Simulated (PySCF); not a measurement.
SMILES NC(=O)C#CC#CCBr, C₆H₄BrNO

Geometry:
```json
{"atom": "N1", "x (Å)": "-3.153", "y (Å)": "-0.130", "z (Å)": "1.758"}
{"atom": "C2", "x (Å)": "-2.610", "y (Å)": "-1.013", "z (Å)": "0.883"}
{"atom": "O3", "x (Å)": "-3.129", "y (Å)": "-2.062", "z (Å)": "0.573"}
{"atom": "C4", "x (Å)": "-1.341", "y (Å)": "-0.581", "z (Å)": "0.351"}
{"atom": "C5", "x (Å)": "-0.273", "y (Å)": "-0.338", "z (Å)": "-0.168"}
{"atom": "C6", "x (Å)": "0.921", "y (Å)": "-0.010", "z (Å)": "-0.714"}
{"atom": "C7", "x (Å)": "1.988", "y (Å)": "0.231", "z (Å)": "-1.230"}
{"atom": "C8", "x (Å)": "3.248", "y (Å)": "0.591", "z (Å)": "-1.796"}
{"atom": "Br9", "x (Å)": "3.870", "y (Å)": "2.354", "z (Å)": "-1.113"}
{"atom": "H10", "x (Å)": "-4.040", "y (Å)": "-0.352", "z (Å)": "2.180"}
{"atom": "H11", "x (Å)": "-2.699", "y (Å)": "0.733", "z (Å)": "1.997"}
{"atom": "H12", "x (Å)": "3.187", "y (Å)": "0.699", "z (Å)": "-2.879"}
{"atom": "H13", "x (Å)": "4.028", "y (Å)": "-0.122", "z (Å)": "-1.524"}
```

Computed, not measured: GIAO revPBE/ANO-RCC-VDZP magnetisability, rotational g tensor and spin-rotation constants, non-relativistic, gas phase (PySCF 2.14.0). Geometry: GFN2-xTB.

The calculation is non-relativistic, which matters for the atoms heavier than Zn.

Q: Give the nuclear spin-rotation constants along the inertial axes (H = +C I·J) beside the isotropic shieldings.

A: Rotational constants 4.7609, 0.2479, 0.2360 GHz. A star marks the isotopologue with that one atom substituted, in its own axes.
```tsv
atom	isotope	Caa (kHz)	Cbb (kHz)	Ccc (kHz)	mean (kHz)	σ (ppm)
N1	14N	0.494	0.016	0.017	0.176	144.6
Br9	79Br	7.311	0.208	0.711	2.743	2050.7
H10	1H	0.281	-0.022	-0.032	0.075	26.9
H11	1H	-0.092	-0.003	-0.031	-0.042	26.4
H12	1H	-0.438	-0.017	0.002	-0.151	27.1
H13	1H	-0.439	-0.017	0.002	-0.151	27.1
C2	13C*	1.976	0.086	0.051	0.705	45.6
O3	17O*	-2.246	-0.147	-0.014	-0.802	-61.2
C4	13C*	0.256	0.070	0.079	0.135	115.2
C5	13C*	0.357	0.070	0.065	0.164	123.2
C6	13C*	0.442	0.069	0.068	0.193	117.8
C7	13C*	0.165	0.080	0.080	0.108	109.4
C8	13C*	0.769	0.034	0.045	0.282	153.8
```
For the geometry as given, no vibrational averaging.

The PySCF run behind this (13 atoms in its input) took 2.3 min of wall time on one thread of Arm Neoverse V1, with a peak memory of 0.71 GiB. The host was shared with other jobs.
